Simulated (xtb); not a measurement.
xtb input (GFN1-xTB):

```bash
xtb mol.xyz --gfn 1 --sp --chrg -1 --uhf 1
```
mol.xyz:
```
2

Ag    -0.00000000    -0.00000000    -1.51076629
I      0.00000000     0.00000000     1.33973614
```

End of the output:

```
         :::::::::::::::::::::::::::::::::::::::::::::::::::::
         ::                     SUMMARY                     ::
         :::::::::::::::::::::::::::::::::::::::::::::::::::::
         :: total energy              -7.907421666928 Eh    ::
         :: gradient norm              0.002567228653 Eh/a0 ::
         :: HOMO-LUMO gap              2.109614117815 eV    ::
         ::.................................................::
         :: SCC energy                -7.908464133291 Eh    ::
         :: -> electrostatic           0.151164416335 Eh    ::
         :: repulsion energy           0.001531559918 Eh    ::
         :: dispersion energy         -0.000489093555 Eh    ::
         :: halogen bond corr.         0.000000000000 Eh    ::
         :: add. restraining           0.000000000000 Eh    ::
         :: total charge              -1.000000000000 e     ::
         :::::::::::::::::::::::::::::::::::::::::::::::::::::

           -------------------------------------------------
          |                Property Printout                |
           -------------------------------------------------

    * Orbital Energies and Occupations

         #    Occupation            Energy/Eh            Energy/eV
      -------------------------------------------------------------
         1        2.0000           -0.5064647             -13.7816
         2        2.0000           -0.1173381              -3.1929
         3        2.0000           -0.1075155              -2.9256
         4        2.0000           -0.1075155              -2.9256
         5        2.0000           -0.1060004              -2.8844
         6        2.0000           -0.1060004              -2.8844
         7        2.0000           -0.0626773              -1.7055
         8        2.0000           -0.0572240              -1.5571
         9        2.0000           -0.0572240              -1.5571
Note: The following floating-point exceptions are signalling: IEEE_UNDERFLOW_FLAG IEEE_DENORMAL
normal termination of xtb
        10        1.0000            0.0616748               1.6783 (HOMO)
        11                          0.1392017               3.7879 (LUMO)
        12                          0.1392017               3.7879
        13                          0.2399096               6.5283
        14                          0.2771172               7.5407
        15                          0.2771172               7.5407
        16                          0.3035465               8.2599
        17                          0.3035465               8.2599
        18                          0.4636459              12.6164
      -------------------------------------------------------------
                  HL-Gap            0.0775269 Eh            2.1096 eV
             Fermi-level            0.0513318 Eh            1.3968 eV

  Mulliken/CM5 charges         n(s)   n(p)   n(d)
     1Ag   -0.43997 -0.42404   1.001  0.465  9.974
     2I    -0.56003 -0.57596   2.008  5.540  0.012

Wiberg/Mayer (AO) data.
largest (>0.10) Wiberg bond orders for each atom

 ---------------------------------------------------------------------------
     #   Z sym  total        # sym  WBO       # sym  WBO       # sym  WBO
 ---------------------------------------------------------------------------
     1  47 Ag   0.823 --     2 I    0.823
     2  53 I    0.823 --     1 Ag   0.823
 ---------------------------------------------------------------------------

Topologies differ in total number of bonds
Writing topology from bond orders to xtbtopo.mol

 dipole moment from electron density (au)
     X       Y       Z
  -0.0000   0.0000   0.0813  total (Debye):    0.207

           -------------------------------------------------
          | TOTAL ENERGY               -7.907421666928 Eh   |
          | GRADIENT NORM               0.002567228653 Eh/α |
          | HOMO-LUMO GAP               2.109614117815 eV   |
           -------------------------------------------------

------------------------------------------------------------------------
------------------------------------------------------------------------
 total:
 SCF:
```
